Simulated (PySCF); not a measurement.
H6Ga2, singlet, at the geometry of the source list; HF/6-31G run with PySCF.

This input is right and runs as meant.

Input for PySCF:
```python
from pyscf import gto, scf

mol = gto.M(
    atom='''
Ga    1.319300   -0.000000    0.000000
Ga   -1.319300   -0.000000    0.000000
H     0.000000    1.257000   -0.000000
H     2.049800    0.000000    1.366900
H     2.049800    0.000000   -1.366900
H     0.000000   -1.257000   -0.000000
H    -2.049800    0.000000    1.366900
H    -2.049800    0.000000   -1.366900
''',
    basis='6-31g',
    charge=0,
    spin=0,
    verbose=4,
)

mf = scf.RHF(mol)
mf.kernel()
```

It converges to -3849.25915 Eh.

Edit:
```diff
     spin=0,
+    max_memory=4,
 )
```

Task: Predict the outcome of the edited job.

Result: max_memory was typed in GB, but PySCF reads MB. The program accepts it and gives the same energy as the correct input, -3849.25915 Eh, but it runs much slower: roughly 20 s of CPU time in place of 3 s (rough timings on shared cores).

Edit:
```diff
     atom='''
-Ga    1.319300   -0.000000    0.000000
-Ga   -1.319300   -0.000000    0.000000
-H     0.000000    1.257000   -0.000000
-H     2.049800    0.000000    1.366900
-H     2.049800    0.000000   -1.366900
-H     0.000000   -1.257000   -0.000000
-H    -2.049800    0.000000    1.366900
-H    -2.049800    0.000000   -1.366900
+Ga    1.31930000   -0.00000000    0.00000000
+Ga   -1.31930000   -0.00000000    0.00000000
+H     0.00000000    1.25700000   -0.00000000
+H     2.04980000    0.00000000    1.36690000
+H     2.04980000    0.00000000   -1.36690000
+H    -2.04980000    0.00000000    1.36690000
+H    -2.04980000    0.00000000   -1.36690000
 ''',
```

Task: What does the program do after this edit?

Result: The line of atom 6 (H) was lost. The program stops before any SCF cycle: `RuntimeError: Electron number 67 and spin 0 are not consistent`.

Edit:
```diff
     charge=0,
-    spin=0,
+    spin=2,
 )
-mf = scf.RHF(mol)
+mf = scf.UHF(mol)
 mf.kernel()
```

Task: What does the program do after this edit?

Result: The spin was typed as 2, another state of the same parity. The run ends without an error, but with the wrong result: -3848.98455 Eh against -3849.25915 Eh for the correct input (172.3 kcal/mol). Signs: electrons (alpha, beta) 35, 33 in place of 34, 34; <S^2> 2.06 in place of 0.00.
